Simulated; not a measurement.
Reaction (substitution at a C–C bond): `CC(O)C#N` + `C[SeH]` → `C[Se]C#N` + `CCO`

Computed with an electronic-structure code on PBE0-D4/def2-TZVP structures; ΔE is electronic, products minus reactants. CCSD(T)/CBS is the MP2 limit (def2-TZVPP, def2-QZVPP) plus CCSD(T) − MP2 in def2-TZVPP, frozen cores. For Se outer-core shells are correlated without core-valence functions, which leaves a few kJ/mol of doubt a bond. Scalar relativity is left out up to krypton. Each species was taken in one conformer, which may not be the lowest.

```csv
species,HF/def2-SVP energy (Eh)
`CC(O)C#N`,-245.62180
`C[SeH]`,-2439.70682
`C[Se]C#N`,-2531.35006
`CCO`,-153.96672
```

Q: Work out ΔE.

A: ΔE = (-2531.35006) + (-153.96672) − (-245.62180) − (-2439.70682) = 0.01184 Eh = +31.1 kJ/mol. CCSD(T)/CBS gives +12.1 kJ/mol.

Largest T1 diagnostic among the species: 0.012.

From PBE to PBE0 (25 % exact exchange), in def2-TZVPP and without D4, ΔE moves by +5.5 kJ/mol. In def2-TZVPP, CCSD(T) changes the Hartree–Fock value by −10.3 kJ/mol (the triples alone add −2.5 kJ/mol) and MP2 changes it by −13.7 kJ/mol. At CCSD(T), def2-SVP lies +13.7 kJ/mol from the extrapolated value and def2-TZVPP −0.4 kJ/mol.

Wall times of runs on species here (6 to 10 atoms): PBE0-D4/def2-TZVPP single point (4 runs), 1.5 to 3.4 s each; PBE0-D4/def2-TZVP vibrational analysis (4 runs), 43 s to 3 min each. They ran on 2 threads of Arm Neoverse V1 or Arm Neoverse V2 (where recorded). Some hosts were shared, and the program was a development build.
